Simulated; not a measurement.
Values are calculated unless marked as measured or tabulated.
The protactinium ion Pa14+, 77 electrons, occupied as [Xe] 4f14 5d9 (the NIST ground configuration). Level of theory: scalar-relativistic Kohn-Sham, PBEsol, spin-polarised, spherical densities, finite nucleus; open shells are filled with parallel spins first (spin-orbit coupling, left out, can overturn this in heavy ions); Fermi nuclear charge, rms radius 5.6995 fm (a radial shooting solver on a logarithmic mesh with Libxc functionals).

Normalised radial functions P(r) = r R(r), r in bohr:

```
   r/bohr * 4f down, o 5p down (the largest magnitude, 1.66, reaches the edge; | marks zero, & curves that meet)
  0.00186                             &
 0.002775                             &
 0.004173                             *o
 0.006275                             *o
 0.009362                             *  o
  0.01408                             *   o
  0.02117                             *     o
  0.03158                             *      o
   0.0475                             |*  o
  0.07085                          o  |  *
   0.1066                    o        |        *
   0.1602                          o  |                 *
    0.239                             |          o               *
   0.3595                             |      o                   *
   0.5406             o               |               *
   0.8064        o                    |    *
    1.213                     o       |*
    1.809                            o*
    2.721                             &
```

4f down: eigenvalue -578.22 eV, 0 radial nodes, <r> = 0.361 bohr, 90 % of the charge inside 0.559 bohr. 5p down: eigenvalue -416.86 eV, 3 radial nodes at r = 0.0605, 0.173, 0.411 bohr, <r> = 0.751 bohr, 90 % of the charge inside 1.06 bohr.

Cost: the run behind this took 0.26 s on one thread (processor not recorded).
